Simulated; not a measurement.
Nudged elastic band run: BClH7NO2Si

Input:

```yaml
crystal:
  periodic: [false, false, false]
  atoms:
    - { symbol: B, position_ang: [0.193836, -0.670287, 0.409165] }
    - { symbol: "N", position_ang: [0.16387, -0.108023, 1.71722] }
    - { symbol: H, position_ang: [-0.63248, -0.258423, 2.33682] }
    - { symbol: H, position_ang: [1.041138, 0.076428, 2.209069] }
    - { symbol: O, position_ang: [1.369395, -0.732084, -0.276394] }
    - { symbol: H, position_ang: [1.249793, -1.044128, -1.190119] }
    - { symbol: Cl, position_ang: [-1.350101, -1.213805, -0.323387] }
    - { symbol: O, position_ang: [-0.55006, 2.531232, 0.664254] }
    - { symbol: Si, position_ang: [-2.144517, 2.696129, 0.177586] }
    - { symbol: H, position_ang: [-2.426324, 2.053391, -1.158998] }
    - { symbol: H, position_ang: [-3.112426, 2.104145, 1.178444] }
    - { symbol: H, position_ang: [-2.412238, 4.168714, 0.052531] }
    - { symbol: H, position_ang: [-0.301987, 1.658914, 1.05521] }
basis:
  gaussian: { orbitals: def2-SVP }
hamiltonian:
  xc: pbe
neb:
  order_check: false
  images: 7
  f_tol: 0.05
  max_iterations: 60
  final_atoms:
    - { symbol: B, position_ang: [-0.15545634, 0.30041861, 0.31411325] }
    - { symbol: "N", position_ang: [0.24447528, 0.13957671, 1.91668855] }
    - { symbol: H, position_ang: [-0.59557046, 0.20900504, 2.50750621] }
    - { symbol: H, position_ang: [0.68035201, -0.7807667, 2.0727102] }
    - { symbol: O, position_ang: [1.02527419, -0.11939768, -0.33452382] }
    - { symbol: H, position_ang: [0.99623269, 0.1296499, -1.27327538] }
    - { symbol: Cl, position_ang: [-1.64068758, -0.92409778, 0.16775095] }
    - { symbol: O, position_ang: [-0.57180419, 1.64652694, 0.11814625] }
    - { symbol: Si, position_ang: [-2.10843816, 2.26627817, -0.14906512] }
    - { symbol: H, position_ang: [-2.72211008, 1.78784453, -1.43512171] }
    - { symbol: H, position_ang: [-3.04658139, 1.97042347, 0.99441769] }
    - { symbol: H, position_ang: [-1.93240593, 3.75854753, -0.22732638] }
    - { symbol: H, position_ang: [0.91461897, 0.87819428, 2.17938033] }
  initial_path:
    images:
      - { positions_ang: [[0.193836, -0.670287, 0.409165], [0.16387, -0.108023, 1.71722], [-0.63248, -0.258423, 2.33682], [1.041138, 0.076428, 2.209069], [1.369395, -0.732084, -0.276394], [1.249793, -1.044128, -1.190119], [-1.350101, -1.213805, -0.323387], [-0.55006, 2.531232, 0.664254], [-2.144517, 2.696129, 0.177586], [-2.426324, 2.053391, -1.158998], [-3.112426, 2.104145, 1.178444], [-2.412238, 4.168714, 0.052531], [-0.301987, 1.658914, 1.05521]] }
      - { positions_ang: [[0.14461656, -0.50350257, 0.30718383], [0.12881318, -0.07583944, 1.76314077], [-0.68546656, -0.25587852, 2.36425728], [1.00750322, 0.13306581, 2.26056398], [1.32905136, -0.55055408, -0.3875108], [1.31496638, -1.02265608, -1.10960837], [-1.41925653, -0.91605225, -0.46900781], [-0.53775098, 2.2848293, 0.6302093], [-2.10642453, 2.58301745, 0.18183812], [-2.52988382, 1.85883174, -0.9926858], [-2.99206952, 2.24016961, 1.24470999], [-2.25985837, 3.98026961, -0.12463319], [-0.30634138, 1.50650245, 1.1829437]] }
      - { positions_ang: [[0.09539712, -0.33671815, 0.20520266], [0.09375637, -0.04365588, 1.80906154], [-0.73845313, -0.25333405, 2.39169456], [0.97386843, 0.18970361, 2.31205896], [1.28870772, -0.36902416, -0.49862761], [1.38013976, -1.00118417, -1.02909774], [-1.48841206, -0.6182995, -0.61462862], [-0.52544195, 2.03842659, 0.5961646], [-2.06833207, 2.46990591, 0.18609024], [-2.63344363, 1.66427247, -0.8263736], [-2.87171303, 2.37619421, 1.31097598], [-2.10747875, 3.79182521, -0.30179737], [-0.31069577, 1.3540909, 1.3106774]] }
      - { positions_ang: [[0.04617768, -0.16993372, 0.10322149], [0.05869955, -0.01147233, 1.85498232], [-0.79143969, -0.25078957, 2.41913183], [0.94023365, 0.24634142, 2.36355394], [1.24836408, -0.18749425, -0.60974441], [1.44531313, -0.97971225, -0.94858711], [-1.55756759, -0.32054675, -0.76024942], [-0.51313293, 1.79202389, 0.5621199], [-2.0302396, 2.35679436, 0.19034235], [-2.73700345, 1.46971321, -0.6600614], [-2.75135655, 2.51221882, 1.37724197], [-1.95509912, 3.60338082, -0.47896156], [-0.31505015, 1.20167935, 1.4384111]] }
      - { positions_ang: [[-0.00304176, -0.0031493, 0.00124033], [0.02364274, 0.02071123, 1.90090309], [-0.84442626, -0.24824509, 2.44656911], [0.90659887, 0.30297922, 2.41504892], [1.20802044, -0.00596433, -0.72086122], [1.51048651, -0.95824034, -0.86807648], [-1.62672312, -0.022794, -0.90587023], [-0.50082391, 1.54562118, 0.52807519], [-1.99214714, 2.24368282, 0.19459447], [-2.84056327, 1.27515395, -0.49374919], [-2.63100007, 2.64824342, 1.44350795], [-1.8027195, 3.41493642, -0.65612574], [-0.31940454, 1.0492678, 1.5661448]] }
      - { positions_ang: [[-0.04114541, 0.07274268, 0.07945856], [0.07885087, 0.0504276, 1.90484945], [-0.78221231, -0.13393256, 2.46180339], [0.85003715, 0.03204274, 2.32946424], [1.16233387, -0.03432267, -0.62427687], [1.38192306, -0.68626778, -0.9693762], [-1.63021424, -0.24811994, -0.63746494], [-0.51856898, 1.57084762, 0.42559296], [-2.02121989, 2.24933166, 0.10867957], [-2.81094997, 1.40332659, -0.72909232], [-2.7348954, 2.47878843, 1.33123539], [-1.8351411, 3.5008392, -0.5489259], [-0.01089866, 1.00649942, 1.71945368]] }
      - { positions_ang: [[-0.07924905, 0.14863466, 0.15767679], [0.13405901, 0.08014397, 1.90879582], [-0.71999836, -0.01962003, 2.47703766], [0.79347544, -0.23889374, 2.24387956], [1.11664731, -0.06268101, -0.52769252], [1.2533596, -0.41429522, -1.07067593], [-1.63370535, -0.47344589, -0.36905964], [-0.53631405, 1.59607406, 0.32311072], [-2.05029265, 2.25498049, 0.02276467], [-2.78133667, 1.53149924, -0.96443545], [-2.83879073, 2.30933345, 1.21896282], [-1.86756271, 3.58674198, -0.44172606], [0.29760722, 0.96373104, 1.87276256]] }
      - { positions_ang: [[-0.1173527, 0.22452664, 0.23589502], [0.18926714, 0.10986034, 1.91274218], [-0.65778441, 0.0946925, 2.49227193], [0.73691373, -0.50983022, 2.15829488], [1.07096075, -0.09103935, -0.43110817], [1.12479615, -0.14232266, -1.17197565], [-1.63719646, -0.69877184, -0.10065435], [-0.55405912, 1.6213005, 0.22062849], [-2.0793654, 2.26062933, -0.06315022], [-2.75172338, 1.65967188, -1.19977858], [-2.94268606, 2.13987846, 1.10669025], [-1.89998432, 3.67264475, -0.33452622], [0.60611309, 0.92096266, 2.02607144]] }
      - { positions_ang: [[-0.15545634, 0.30041861, 0.31411325], [0.24447528, 0.13957671, 1.91668855], [-0.59557046, 0.20900504, 2.50750621], [0.68035201, -0.7807667, 2.0727102], [1.02527419, -0.11939768, -0.33452382], [0.99623269, 0.1296499, -1.27327538], [-1.64068758, -0.92409778, 0.16775095], [-0.57180419, 1.64652694, 0.11814625], [-2.10843816, 2.26627817, -0.14906512], [-2.72211008, 1.78784453, -1.43512171], [-3.04658139, 1.97042347, 0.99441769], [-1.93240593, 3.75854753, -0.22732638], [0.91461897, 0.87819428, 2.17938033]] }
```

Command:

```bash
$ dft run input.yaml --threads 4 --pin off --max-ram 5120MiB --backend cpu --events-out ev --progress --plain --runs-dir out
```

Output, in part (warnings, iteration lines, the closing report on the highest movable image, with atoms numbered from 0):

```
NEB end point (image 0): max|allowed force component| = 2.859e-2 eV/Å (the criterion of neb.relax_end_points is 1.000e-2)
NEB end point (image 8): max|allowed force component| = 8.603e-3 eV/Å (the criterion of neb.relax_end_points is 1.000e-2)
NEB iter   1: max|band force component| = 4.414e1 eV/Å  barrier→ = 8.9465 eV  barrier← = 9.4820 eV  Δτ_max = 0.1989 Å  (260 SCF iters)
NEB iter   2: max|band force component| = 3.215e0 eV/Å  barrier→ = 2.5619 eV  barrier← = 3.0973 eV  Δτ_max = 0.2000 Å  (241 SCF iters)
NEB iter   3: max|band force component| = 1.770e0 eV/Å  barrier→ = 1.3876 eV  barrier← = 1.9231 eV  Δτ_max = 0.2000 Å  (221 SCF iters)
NEB iter   4: max|band force component| = 7.055e0 eV/Å  barrier→ = 0.8773 eV  barrier← = 1.4128 eV  Δτ_max = 0.1013 Å  (225 SCF iters)
NEB iter   5: max|band force component| = 1.368e0 eV/Å  barrier→ = 0.7468 eV  barrier← = 1.2823 eV  Δτ_max = 0.1996 Å  (216 SCF iters)
NEB iter   6: max|band force component| = 1.227e0 eV/Å  barrier→ = 0.7402 eV  barrier← = 1.2757 eV  Δτ_max = 0.1949 Å  (208 SCF iters)
NEB iter   7: max|band force component| = 1.298e0 eV/Å  barrier→ = 0.6685 eV  barrier← = 1.2040 eV  Δτ_max = 0.1001 Å  (221 SCF iters)
NEB iter   8: max|band force component| = 5.878e-1 eV/Å  barrier→ = 0.5556 eV  barrier← = 1.0911 eV  Δτ_max = 0.1914 Å  (210 SCF iters)
NEB iter   9: max|band force component| = 1.065e0 eV/Å  barrier→ = 0.4749 eV  barrier← = 1.0104 eV  Δτ_max = 0.1003 Å  (219 SCF iters)
NEB iter  10: max|band force component| = 5.426e-1 eV/Å  barrier→ = 0.3638 eV  barrier← = 0.8993 eV  Δτ_max = 0.2000 Å  (209 SCF iters)
NEB iter  11: max|band force component| = 9.245e-1 eV/Å  barrier→ = 0.5265 eV  barrier← = 1.0620 eV  Δτ_max = 0.1003 Å  (223 SCF iters)
NEB iter  12: max|band force component| = 7.150e-1 eV/Å  barrier→ = 0.6689 eV  barrier← = 1.2044 eV  Δτ_max = 0.1001 Å  (210 SCF iters)
NEB iter  13: max|band force component| = 6.795e-1 eV/Å  barrier→ = 0.7151 eV  barrier← = 1.2506 eV  Δτ_max = 0.1007 Å  (209 SCF iters)
NEB iter  14: max|band force component| = 5.455e-1 eV/Å  barrier→ = 0.6972 eV  barrier← = 1.2327 eV  Δτ_max = 0.0996 Å  (209 SCF iters)
NEB iter  15: max|band force component| = 5.559e-1 eV/Å  barrier→ = 0.6571 eV  barrier← = 1.1926 eV  Δτ_max = 0.0503 Å  (207 SCF iters)
NEB iter  16: max|band force component| = 5.499e-1 eV/Å  barrier→ = 0.6146 eV  barrier← = 1.1501 eV  Δτ_max = 0.0502 Å  (205 SCF iters)
NEB iter  17: max|band force component| = 3.591e-1 eV/Å  barrier→ = 0.5784 eV  barrier← = 1.1139 eV  CI = image 4  Δτ_max = 0.1006 Å  (212 SCF iters)
NEB iter  18: max|band force component| = 5.834e-1 eV/Å  barrier→ = 0.5752 eV  barrier← = 1.1107 eV  CI = image 4  Δτ_max = 0.0999 Å  (209 SCF iters)
NEB iter  19: max|band force component| = 5.707e-1 eV/Å  barrier→ = 0.6259 eV  barrier← = 1.1614 eV  CI = image 4  Δτ_max = 0.0634 Å  (207 SCF iters)
NEB iter  20: max|band force component| = 1.851e-1 eV/Å  barrier→ = 0.6156 eV  barrier← = 1.1511 eV  CI = image 4  Δτ_max = 0.1001 Å  (205 SCF iters)
NEB iter  21: max|band force component| = 1.184e-1 eV/Å  barrier→ = 0.6115 eV  barrier← = 1.1470 eV  CI = image 4  Δτ_max = 0.0882 Å  (200 SCF iters)
NEB iter  22: max|band force component| = 7.499e-2 eV/Å  barrier→ = 0.6101 eV  barrier← = 1.1456 eV  CI = image 4  Δτ_max = 0.0645 Å  (201 SCF iters)
NEB iter  23: max|band force component| = 5.125e-2 eV/Å  barrier→ = 0.6085 eV  barrier← = 1.1440 eV  CI = image 4  Δτ_max = 0.0313 Å  (211 SCF iters)
NEB iter  24: max|band force component| = 4.376e-2 eV/Å  barrier→ = 0.6078 eV  barrier← = 1.1433 eV  CI = image 4  Δτ_max = 0.0374 Å  (206 SCF iters)
NEB iter  25: max|band force component| = 4.415e-2 eV/Å  barrier→ = 0.6069 eV  barrier← = 1.1424 eV  CI = image 4  Δτ_max = 0.0474 Å  (31 SCF iters)
NEB iter  26: max|band force component| = 5.876e-2 eV/Å  barrier→ = 0.6059 eV  barrier← = 1.1414 eV  CI = image 4  Δτ_max = 0.0237 Å  (31 SCF iters)
NEB iter  27: max|band force component| = 7.453e-2 eV/Å  barrier→ = 0.6053 eV  barrier← = 1.1408 eV  CI = image 4  Δτ_max = 0.0474 Å  (211 SCF iters)
NEB iter  28: max|band force component| = 9.155e-2 eV/Å  barrier→ = 0.6041 eV  barrier← = 1.1396 eV  CI = image 4  Δτ_max = 0.0945 Å  (209 SCF iters)
NEB iter  29: max|band force component| = 7.822e-2 eV/Å  barrier→ = 0.6023 eV  barrier← = 1.1378 eV  CI = image 4  Δτ_max = 0.0949 Å  (209 SCF iters)
NEB iter  30: max|band force component| = 8.309e-2 eV/Å  barrier→ = 0.5995 eV  barrier← = 1.1349 eV  CI = image 4  Δτ_max = 0.0952 Å  (209 SCF iters)
NEB iter  31: max|band force component| = 1.606e-1 eV/Å  barrier→ = 0.5957 eV  barrier← = 1.1312 eV  CI = image 4  Δτ_max = 0.0475 Å  (208 SCF iters)
NEB iter  32: max|band force component| = 5.398e-2 eV/Å  barrier→ = 0.5935 eV  barrier← = 1.1290 eV  CI = image 4  Δτ_max = 0.0951 Å  (207 SCF iters)
NEB iter  33: max|band force component| = 8.264e-2 eV/Å  barrier→ = 0.5886 eV  barrier← = 1.1241 eV  CI = image 4  Δτ_max = 0.0475 Å  (206 SCF iters)
NEB iter  34: max|band force component| = 7.819e-2 eV/Å  barrier→ = 0.5858 eV  barrier← = 1.1213 eV  CI = image 4  Δτ_max = 0.0475 Å  (207 SCF iters)
NEB iter  35: max|band force component| = 8.476e-2 eV/Å  barrier→ = 0.5830 eV  barrier← = 1.1185 eV  CI = image 4  Δτ_max = 0.0237 Å  (208 SCF iters)
NEB iter  36: max|band force component| = 8.754e-2 eV/Å  barrier→ = 0.5815 eV  barrier← = 1.1170 eV  CI = image 4  Δτ_max = 0.0237 Å  (209 SCF iters)
NEB iter  37: max|band force component| = 8.992e-2 eV/Å  barrier→ = 0.5799 eV  barrier← = 1.1154 eV  CI = image 4  Δτ_max = 0.0475 Å  (208 SCF iters)
NEB iter  38: max|band force component| = 9.420e-2 eV/Å  barrier→ = 0.5768 eV  barrier← = 1.1123 eV  CI = image 4  Δτ_max = 0.0475 Å  (208 SCF iters)
NEB iter  39: max|band force component| = 9.732e-2 eV/Å  barrier→ = 0.5736 eV  barrier← = 1.1091 eV  CI = image 4  Δτ_max = 0.0475 Å  (206 SCF iters)
NEB iter  40: max|band force component| = 1.466e-1 eV/Å  barrier→ = 0.5704 eV  barrier← = 1.1059 eV  CI = image 4  Δτ_max = 0.0237 Å  (208 SCF iters)
NEB iter  41: max|band force component| = 9.918e-2 eV/Å  barrier→ = 0.5689 eV  barrier← = 1.1044 eV  CI = image 4  Δτ_max = 0.0475 Å  (214 SCF iters)
NEB iter  42: max|band force component| = 9.840e-2 eV/Å  barrier→ = 0.5658 eV  barrier← = 1.1013 eV  CI = image 4  Δτ_max = 0.0949 Å  (208 SCF iters)
NEB iter  43: max|band force component| = 9.308e-2 eV/Å  barrier→ = 0.5605 eV  barrier← = 1.0960 eV  CI = image 4  Δτ_max = 0.0950 Å  (207 SCF iters)
NEB iter  44: max|band force component| = 1.979e-1 eV/Å  barrier→ = 0.5570 eV  barrier← = 1.0925 eV  CI = image 4  Δτ_max = 0.0474 Å  (205 SCF iters)
NEB iter  45: max|band force component| = 7.178e-2 eV/Å  barrier→ = 0.5562 eV  barrier← = 1.0917 eV  CI = image 4  Δτ_max = 0.0948 Å  (202 SCF iters)
NEB iter  46: max|band force component| = 1.168e-1 eV/Å  barrier→ = 0.5559 eV  barrier← = 1.0914 eV  CI = image 4  Δτ_max = 0.0474 Å  (201 SCF iters)
NEB iter  47: max|band force component| = 7.375e-2 eV/Å  barrier→ = 0.5556 eV  barrier← = 1.0911 eV  CI = image 4  Δτ_max = 0.0234 Å  (205 SCF iters)
NEB iter  48: max|band force component| = 4.218e-2 eV/Å  barrier→ = 0.5554 eV  barrier← = 1.0909 eV  CI = image 4  Δτ_max = 0.0000 Å  (405 SCF iters)
Total energy: -26751.03147340 eV, -983.0822741470 hartree
Atom 0 at    -0.140707    -0.021453     0.442903 Å, force    -0.001858    -0.012528     0.002893 eV/Å
Atom 1 at     0.247883     0.085427     1.931902 Å, force     0.001053    -0.003536    -0.001522 eV/Å
Atom 2 at    -0.335878    -0.454682     2.578295 Å, force    -0.002054     0.001079    -0.000816 eV/Å
Atom 3 at     1.238852    -0.117097     2.108432 Å, force    -0.000707     0.001016     0.000590 eV/Å
Atom 4 at     0.936057    -0.290012    -0.390730 Å, force     0.000542     0.000963     0.000477 eV/Å
Atom 5 at     0.659289    -0.409443    -1.314557 Å, force     0.000386     0.000216    -0.000366 eV/Å
Atom 6 at    -1.743302    -0.912766     0.108943 Å, force     0.004293     0.004244     0.000043 eV/Å
Atom 7 at    -0.529274     1.633687     0.455137 Å, force     0.004847     0.008856    -0.003100 eV/Å
Atom 8 at    -1.972393     2.406965    -0.035351 Å, force     0.004966     0.004273     0.017534 eV/Å
Atom 9 at    -2.214255     2.063203    -1.473200 Å, force    -0.001150     0.000181     0.004171 eV/Å
Atom 10 at    -3.142266     2.015186     0.820049 Å, force    -0.003849    -0.008737    -0.000964 eV/Å
Atom 11 at    -1.735526     3.883245     0.110761 Å, force     0.003553     0.001304    -0.009899 eV/Å
Atom 12 at    -0.180582     1.379944     1.508816 Å, force    -0.010023     0.002669    -0.009043 eV/Å
Dipole moment:     0.089165     0.157874     0.262772 e Å
```

The forces met the threshold. The band force fell under the threshold earlier too, but the program's further tests of the path sent the band on. A vibrational analysis at the climbing image gives one clearly imaginary mode, 792i cm⁻¹: a first-order saddle point. The orbitals stay closed-shell, which can raise the energy where a bond breaks towards radicals; this wasn't checked here.

Final band (atoms are numbered from 1 in the order of the input):

```tsv
image	path coordinate (Å)	energy (kJ/mol)	O8–H13 (Å)	B1–O8 (Å)	N2–H13 (Å)
0	0.00	0.0	0.99	3.30	1.94
1	0.69	0.3	0.99	3.29	1.96
2	1.38	3.6	0.98	2.99	1.97
3	2.07	22.9	0.99	2.39	1.84
4	2.76	53.6	1.14	1.70	1.43
5	3.46	-29.0	1.90	1.46	1.04
6	4.16	-48.9	2.41	1.43	1.03
7	4.86	-50.8	2.51	1.42	1.03
8	5.56	-51.7	2.65	1.42	1.03
```

Run time: 4.1 min on 4 threads of Intel(R) Xeon(R) 6975P-C (Granite Rapids), on a shared host, peak memory 0.2 GiB.
